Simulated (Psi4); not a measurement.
CN, charge +1, singlet, geometry from GFN2-xTB (a state made from the parent by changing its charge); CAM-B3LYP/6-311G** (Psi4).

Psi4 was given this input:
```
memory 2 GB

molecule mol {
1 1
C    -0.000000   -0.000000   -0.593373
N     0.000000    0.000000    0.508605
}

set {
  basis 6-311g**
  reference rks
}

energy('cam-b3lyp')
print_variables()
```

What the program printed (banner, timings and long lists left out):

```
   => Loading Basis Set <=

    Name: 6-311G**
    Role: ORBITAL
    Keyword: BASIS

         ---------------------------------------------------------
                                   SCF
               by Justin Turney, Rob Parrish, Andy Simmonett
                          and Daniel G. A. Smith
                              RKS Reference
         ---------------------------------------------------------

  ==> Geometry <==

    Molecular point group: c2v
    Full point group: C_inf_v

    Geometry (in Angstrom), charge = 1, multiplicity = 1:

       Center              X                  Y                   Z               Mass
    ------------   -----------------  -----------------  -----------------  -----------------
         C            0.000000000000     0.000000000000    -0.593432894996    12.000000000000
         N            0.000000000000     0.000000000000     0.508545105004    14.003074004430

  Running in c2v symmetry.

  Rotational constants: A = ************  B =      2.14818  C =      2.14818 [cm^-1]
  Rotational constants: A = ************  B =  64400.82230  C =  64400.82230 [MHz]
  Nuclear repulsion =   20.168681088134250

  Charge       = 1
  Multiplicity = 1
  Electrons    = 12
  Nalpha       = 6
  Nbeta        = 6

  ==> Algorithm <==

  SCF Algorithm Type is DF.
  DIIS enabled.
  MOM disabled.
  Fractional occupation disabled.
  Guess Type is SAD.
  Energy threshold   = 1.00e-06
  Density threshold  = 1.00e-06
  Integral threshold = 1.00e-12

  ==> Primary Basis <==

  Basis Set: 6-311G**
    Blend: 6-311G**
    Number of shells: 16
    Number of basis functions: 36
    Number of Cartesian functions: 38
    Spherical Harmonics?: true
    Max angular momentum: 2

  ==> DFT Potential <==

   => LibXC <=

    Version 7.1.2
    S. Lehtola, C. Steigemann, M. J. T. Oliveira, and M. A. L. Marques,  SoftwareX 7, 1–5 (2018) (10.1016/j.softx.2017.11.002)

   => Composite Functional: CAM-B3LYP <=

    CAM-B3LYP Hyb-GGA Exchange-Correlation Functional

    T. Yanai, D. P. Tew, and N. C. Handy,  Chem. Phys. Lett. 393, 51 (2004) (10.1016/j.cplett.2004.06.011)

    Deriv               =              1
    GGA                 =           TRUE
    Meta                =          FALSE

    Exchange Hybrid     =           TRUE
    MP2 Hybrid          =          FALSE

   => Exchange Functionals <=

    0.3500         Becke 88 [omega = 0.3300]
    0.4600   Short-range recipe for B88 functional - erf [omega = 0.3300]

   => Exact (HF) Exchange <=

[...]
   @DF-RKS iter   6:   -92.11217665635643   -2.14538e-04   3.67096e-04 DIIS/ADIIS
   @DF-RKS iter   7:   -92.11220753140775   -3.08751e-05   1.29572e-04 DIIS/ADIIS
   @DF-RKS iter   8:   -92.11221240181317   -4.87041e-06   2.84762e-05 DIIS
   @DF-RKS iter   9:   -92.11221265155505   -2.49742e-07   1.22495e-06 DIIS
   @DF-RKS iter  10:   -92.11221265211094   -5.55886e-10   2.86149e-07 DIIS
  Energy and wave function converged.

  ==> Post-Iterations <==

   Electrons on quadrature grid:
      Ntotal   =   12.0000001732 ; deviation = 1.732e-07

    Orbital Energies [Eh]
    ---------------------

    Doubly Occupied:

[...]
    Virtual:

[...]
    Final Occupation by Irrep:
             A1    A2    B1    B2
    DOCC [     4,    0,    1,    1 ]
    NA   [     4,    0,    1,    1 ]
    NB   [     4,    0,    1,    1 ]

  @DF-RKS Final Energy:   -92.11221265211094

   => Energetics <=

    Nuclear Repulsion Energy =             20.1686810881342495
    One-Electron Energy =                -158.9409722020265860
    Two-Electron Energy =                  55.3430360173231932
    DFT Exchange-Correlation Energy =      -8.6829575555417975
    Empirical Dispersion Energy =           0.0000000000000000
    VV10 Nonlocal Energy =                  0.0000000000000000
    Total Energy =                        -92.1122126521109408

Computation Completed

Properties will be evaluated at   0.000000,   0.000000,   0.000000 [a0]

Properties computed using the SCF density matrix

 Multipole Moments:

 ------------------------------------------------------------------------------------
     Multipole            Electronic (a.u.)      Nuclear  (a.u.)        Total (a.u.)
 ------------------------------------------------------------------------------------

 L = 1.  Multiply by 2.5417464519 to convert [e a0] to [Debye]
 Dipole X            :          0.0000000            0.0000000            0.0000000
 Dipole Y            :          0.0000000            0.0000000            0.0000000
 Dipole Z            :         -0.8627796           -0.0014771           -0.8642567
 Magnitude           :                                                    0.8642567

 ------------------------------------------------------------------------------------

  Variable Map:
  ----------------------------------------------------------------------------
[...]
  Array Variable Map:
  ----------------------------------------------------------------------------
[...]
[...]
```
